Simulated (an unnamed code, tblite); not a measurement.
Two members of one family (Same ligands, another metal), computed with the unnamed code in the gas phase. The two geometries come from different levels. HOMO and LUMO are taken over both spins. Singlets are spin-restricted. The spins of the ions were chosen, not always searched. Names give formal oxidation states. A dash marks a value that wasn't run or was left out as unsound. The structures are stationary points that may keep the symmetry of their start. Remarks come from the PBE and PBE0 runs and from stability tests at other levels; not every state was tested. HOMO above LUMO (over both spins in singlets and doublets, within one spin in higher multiplets; at PBE or PBE0), or a gap under 0.15 eV within one spin, warns that the state may not be the lowest or that an electron is smeared out.

First: Ni(bpy)Br2 (singlet, charge 0, r2SCAN-D4/def2-SVP geometry).

Cartesian coordinates in Å:
```
Ni 1.8300 1.2502 0.3396
N 0.5380 0.9477 -1.0462
C 0.4957 1.5285 -2.2618
C -0.4890 1.2363 -3.2010
C -1.4814 0.3044 -2.8874
C -1.4461 -0.3008 -1.6344
C -0.4285 0.0380 -0.7343
C -0.2890 -0.5295 0.6015
C -1.1571 -1.4796 1.1504
C -0.9276 -1.9514 2.4400
C 0.1711 -1.4515 3.1421
C 0.9957 -0.5067 2.5397
N 0.7824 -0.0448 1.2921
H 1.2959 2.2504 -2.4565
H -0.4663 1.7426 -4.1685
H -2.2680 0.0531 -3.6035
H -2.2028 -1.0338 -1.3507
H -2.0045 -1.8454 0.5683
H -1.5944 -2.6941 2.8865
H 0.3997 -1.7845 4.1575
H 1.8701 -0.0827 3.0450
Br 3.3470 1.5478 2.0490
Br 3.0291 2.8058 -0.8673
```

```tsv
level	HOMO (eV)	LUMO (eV)	gap (eV)	vertical IE (eV)
PBE-D4/def2-SVP	-4.56	-3.44	1.12	–
PBE-D4/def2-TZVP	-4.86	-3.58	1.28	7.27
r2SCAN-D4/def2-TZVP	-5.09	-3.58	1.52	7.36
PBE0-D4/def2-SVP	-5.73	-2.98	2.74	–
PBE0-D4/def2-TZVP	-5.95	-3.04	2.92	–
```

Metal–donor distances: 2 × N 1.92 Å, 2 × Br 2.30 Å. The relaxed triplet lies at -0.55 eV (PBE0-D4/def2-TZVP) to 0.26 eV (PBE-D4/def2-TZVP) from the singlet, so the order hangs on the level. Remarks: triplet lower at PBE0, restricted SCF unstable in HF, gap within one spin near zero at PBE or PBE0 (+1 doublet), spin-contaminated (⟨S²⟩ up to 1.12) (+1 doublet).

Second: Mn(bpy)Br2 (sextet, charge 0, PBE-D4/def2-SVP geometry; oxidised ion quintet).

```xyz
23

Mn   -1.5731   -1.2495   -1.5296
N    -0.2326   -1.5343    0.1478
C    -0.1508   -2.6915    0.8329
C     0.5439   -2.7988    2.0407
C     1.1515   -1.6481    2.5700
C     1.0431   -0.4397    1.8745
C     0.3437   -0.4110    0.6530
C     0.1639    0.8128   -0.1609
C     0.9118    1.9910    0.0255
C     0.6674    3.0926   -0.8006
C    -0.3055    2.9878   -1.8097
C    -0.9959    1.7798   -1.9491
N    -0.7810    0.7291   -1.1356
H    -0.6839   -3.5500    0.3940
H     0.5970   -3.7659    2.5603
H     1.6924   -1.6894    3.5274
H     1.4793    0.4801    2.2882
H     1.6923    2.0385    0.7977
H     1.2426    4.0214   -0.6709
H    -0.5229    3.8256   -2.4870
H    -1.7374    1.6264   -2.7496
Br   -3.5286   -2.2329   -0.5663
Br   -1.0172   -1.3740   -3.8527
```

Question: What does the change do? Estimate second minus first.

Answer: 
```tsv
level	Δ HOMO (eV)	Δ LUMO (eV)	Δ gap (eV)	Δ vertical IE (eV)
PBE-D4/def2-SVP	0.12	-0.17	-0.30	–
PBE-D4/def2-TZVP	0.21	-0.15	-0.37	-0.27
r2SCAN-D4/def2-TZVP	0.08	-0.13	-0.20	0.00
PBE0-D4/def2-SVP	-0.16	-0.04	0.12	–
PBE0-D4/def2-TZVP	-0.15	-0.03	0.13	–
```

Metal–donor distances: 2 × N 2.17 Å, 2 × Br 2.39 Å. Remarks: spin-contaminated (⟨S²⟩ up to 4.48) (quartet), spin-contaminated (⟨S²⟩ up to 6.40) (+1 quintet).

Run times (inputs of 23 atoms) on AMD EPYC 7R13 or Intel Xeon 6975P-C, for example: PBE-D4/def2-SVP single point in the unnamed code (2 runs), 3.2 to 10 s each on 2 to 8 threads, plus one NVIDIA H100 GPU for one of the runs; PBE0-D4/def2-SVP single point in the unnamed code (2 runs), 6.5 to 9 s each on 2 to 8 threads, plus one NVIDIA H100 GPU for one of the runs; PBE-D4/def2-TZVP single point in the unnamed code (6 runs), 6.5 to 42 s each on 2 to 8 threads, plus one NVIDIA H100 GPU for 2 of the runs; r2SCAN-D4/def2-SVP relaxation in the unnamed code, 27 s on 8 threads; PBE0-D4/def2-TZVP single point in the unnamed code (4 runs), 11 s to 1.8 min each on 2 to 8 threads, plus one NVIDIA H100 GPU for one of the runs; PBE-D4/def2-SVP relaxation in the unnamed code, 58 s on one NVIDIA H100 GPU, with 2 threads. Each time covers all that its run computed. The hosts and some GPUs were shared with other jobs. The unnamed code was a development build.
